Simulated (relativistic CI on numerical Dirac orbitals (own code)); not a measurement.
# Og85+: q coefficients and field-shift factors

These numbers are calculated, not measured: Dirac-Coulomb-Breit CI, orbitals from a KLI potential per configuration, derivatives by finite differences, unscaled Slater integrals, QED left out (own radial code, finite nucleus).

Configuration list (outside the closed core [Ar] 3d10): 4s²4p³, 4s²4p²4d, 4s4p⁴, 4s²4p4d², 4s²4p²4f, 4p⁵, 4s4p³4d, 4s²4p4f². Levels of other configurations are missing.

With x = (α/α₀)² − 1 an excitation energy changes as ω = ω₀ + qx; K = 2q/ω₀ is the relative enhancement. Terms are leading LS components, so labels can repeat. The field-shift factor is F = δν/δ⟨r²⟩ for the transition from the lowest level.

Lowest level 4s²4p³ ²P°3/2.

| Level | ω₀ (cm⁻¹) | q (cm⁻¹) | K | F (GHz/fm²) |
| --- | --- | --- | --- | --- |
| 4s²4p²4d ²D3/2 | 2639191 | 260200 | 0.197 | 1090 |
| 4s²4p²4d ²D5/2 | 4534682 | 2.153e+06 | 0.95 | 1900 |
| 4s²4p²4f ²F°5/2 | 7282855 | 2.147e+06 | 0.59 | 2770 |
| 4s²4p²4f ²F°7/2 | 7896115 | 2.692e+06 | 0.682 | 3130 |
| 4s²4p³ ⁴S°3/2 | 10483374 | 2.033e+07 | 3.88 | -61900 |
| 4s²4p³ ²D°5/2 | 10554833 | 2.028e+07 | 3.84 | -61800 |
| 4s²4p³ ²P°1/2 | 10666996 | 2.031e+07 | 3.81 | -61800 |
| 4s4p⁴ ⁴P5/2 | 12376138 | 2.006e+07 | 3.24 | -215000 |
| 4s4p⁴ ²S1/2 | 12625926 | 2.006e+07 | 3.18 | -210000 |
| 4s4p⁴ ²P3/2 | 12632308 | 2.003e+07 | 3.17 | -201000 |
| 4s²4p²4d ⁴F5/2 | 13102941 | 2.056e+07 | 3.14 | -61000 |
| 4s²4p²4d ⁴D1/2 | 13123213 | 2.058e+07 | 3.14 | -61300 |
| 4s²4p²4d ⁴F3/2 | 13123745 | 2.057e+07 | 3.13 | -63000 |
| 4s²4p²4d ²G7/2 | 13186774 | 2.054e+07 | 3.12 | -60500 |
| 4s²4p²4d ²D5/2 | 13433181 | 2.052e+07 | 3.05 | -62000 |
| 4s²4p²4d ²D3/2 | 13473813 | 2.043e+07 | 3.03 | -73000 |
| 4s²4p²4d ²P1/2 | 13486618 | 2.048e+07 | 3.04 | -66700 |
| 4s²4p²4d ⁴D7/2 | 14864849 | 2.247e+07 | 3.02 | -59800 |
| 4s²4p²4d ²G9/2 | 14953301 | 2.242e+07 | 3 | -59700 |
| 4s4p³4d ⁴D°5/2 | 14965501 | 2.035e+07 | 2.72 | -216000 |
| 4s4p³4d ⁴D°3/2 | 14973782 | 2.035e+07 | 2.72 | -216000 |
| 4s4p³4d ⁴P°1/2 | 14981379 | 2.035e+07 | 2.72 | -217000 |
| 4s²4p²4d ²P3/2 | 14990188 | 2.247e+07 | 3 | -60300 |

At this charge energies of transitions that change n are usually good to better than 1 %, and those within a shell (Δn = 0) to a few per cent.
